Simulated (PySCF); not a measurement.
# Hs⁷⁵⁺: ionisation energy

Hs⁷⁵⁺ [Ar] 3d10 4s2 4p3 [4p1/2^2 4p3/2^1, M_J = 3/2] → Hs⁷⁶⁺ [Ar] 3d10 4s2 4p2 [4p1/2^2, M_J = 0], as a difference of total energies. Calculation: PySCF 2.14, in an uncontracted even-tempered set (15 s from 16 bohr⁻², ratio 2.8; 14 p from 21 bohr⁻², ratio 2.8; 9 d from 38 bohr⁻², ratio 2.8; 4 f from 87 bohr⁻², ratio 3); the two-component X2C-1e Hamiltonian. Correlated levels: [Ne] frozen; the 70 highest virtual spinors dropped. "Screened" scales the spin-orbit matrix elements by Boettger's factors to mimic the two-electron term; Breit and QED terms are absent.

```json
{"method": "GHF (screened spin-orbit)", "ionisation energy (eV)": "5964.0"}
{"method": "GMP2 (screened spin-orbit)", "ionisation energy (eV)": "5965.0"}
```

Breit and QED terms and the two-electron picture change are absent.

The labels give the starting determinants; with spin-orbit coupling the two ends relaxed to ⟨J²⟩ = 3.75, ⟨L²⟩ = 2.91, ⟨S²⟩ = 1.71 and ⟨J²⟩ = 0.00, ⟨L²⟩ = 1.55, ⟨S²⟩ = 1.55.

For comparison: 5980 ± 100 eV (theoretical estimate listed by NIST; NIST Atomic Spectra Database, ionization energies).
